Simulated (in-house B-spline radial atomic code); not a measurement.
Whole-atom quantities along the 101-electron series, configuration [Rn] 5f14 6d1. Breit and QED terms are first order and not part of the total energy; the density at the nucleus is averaged over the nuclear charge. Computed with a radial B-spline atomic code at the basis-set limit: Dirac-Hartree-Fock, average of the configuration, finite nuclei.

For ions that NIST doesn't list, the configuration is carried over from the isoelectronic series.

```
  ion    Z  E/Z² (Eh)  Σ<r²> (bohr²)  n(0)/Z³ (bohr⁻³)  Lamb diamagnetic shielding (ppm)  repulsion over attraction  Breit energy (eV)  vacuum polarisation (eV)  Dirac less non-relativistic energy (Eh)
 Db4+  105    -3.6005          44.33            13.726                           18007.2                    0.12898            1628.89                   -497.74                                 -4572.55
 Sg5+  106          ?              ?                 ?                                 ?                          ?                  ?                         ?                                        ?
 Bh6+  107    -3.6477         38.179            15.406                           18720.4                     0.1264            1752.39                   -567.19                                  -5035.8
 Hs7+  108          ?              ?                 ?                                 ?                          ?                  ?                         ?                                        ?
 Mt8+  109     -3.696         33.624            17.259                           19467.6                     0.1237             1884.3                   -646.71                                 -5541.62
 Ds9+  110    -3.7205          31.73            18.259                           19855.3                    0.12232            1953.62                   -690.73                                 -5811.73
Rg10+  111    -3.7454          30.03            19.422                             20255                     0.1209            2025.45                   -738.59                                 -6095.07
Cn11+  112          ?              ?                 ?                                 ?                          ?                  ?                         ?                                        ?
Fl13+  114     -3.822         25.808            23.289                           21521.9                    0.11653            2256.33                   -903.99                                 -7024.57
Mc14+  115    -3.8484         24.628            24.843                           21971.5                    0.11503            2338.98                   -968.29                                 -7364.32
Lv15+  116    -3.8751         23.538            26.439                           22434.2                    0.11351            2424.57                  -1037.05                                 -7719.21
Ts16+  117    -3.9024         22.527            28.216                           22913.4                    0.11197            2513.43                  -1111.68                                 -8091.41
Og17+  118    -3.9301         21.587            30.135                           23409.2                    0.11041            2605.67                  -1192.29                                  -8481.3
```

(1) Fill in the row of Sg5+.

(2) Fill in the row of Hs7+.

(3) Fill in the row of Cn11+.

(4) With what power of Z does the column «Dirac less non-relativistic energy (Eh)» change over this range?

## Answers

(1) E/Z² (Eh): -3.624; Σ<r²> (bohr²): 40.989; n(0)/Z³ (bohr⁻³): 14.537; Lamb diamagnetic shielding (ppm): 18359.7; repulsion over attraction: 0.12771; Breit energy (eV): 1689.62; vacuum polarisation (eV): -531.25; Dirac less non-relativistic energy (Eh): -4799.01.

(2) E/Z² (Eh): -3.6718; Σ<r²> (bohr²): 35.753; n(0)/Z³ (bohr⁻³): 16.37; Lamb diamagnetic shielding (ppm): 19090.4; repulsion over attraction: 0.12506; Breit energy (eV): 1817.32; vacuum polarisation (eV): -605.93; Dirac less non-relativistic energy (Eh): -5283.69.

(3) E/Z² (Eh): -3.7706; Σ<r²> (bohr²): 28.492; n(0)/Z³ (bohr⁻³): 20.613; Lamb diamagnetic shielding (ppm): 20665; repulsion over attraction: 0.11946; Breit energy (eV): 2099.73; vacuum polarisation (eV): -789.69; Dirac less non-relativistic energy (Eh): -6390.94.

(4) A fit of the logarithm of its size against log Z from Z = 105 to 118 has slope 5.29. An unscreened hydrogenic electron would give 4 at low Z; screening makes the apparent power larger near the neutral end, and relativity raises it again at high Z.

Timing: 26 timed runs behind this took 0.1 to 2.8 s of wall time each (median 0.55 s), on one thread (processor not recorded).
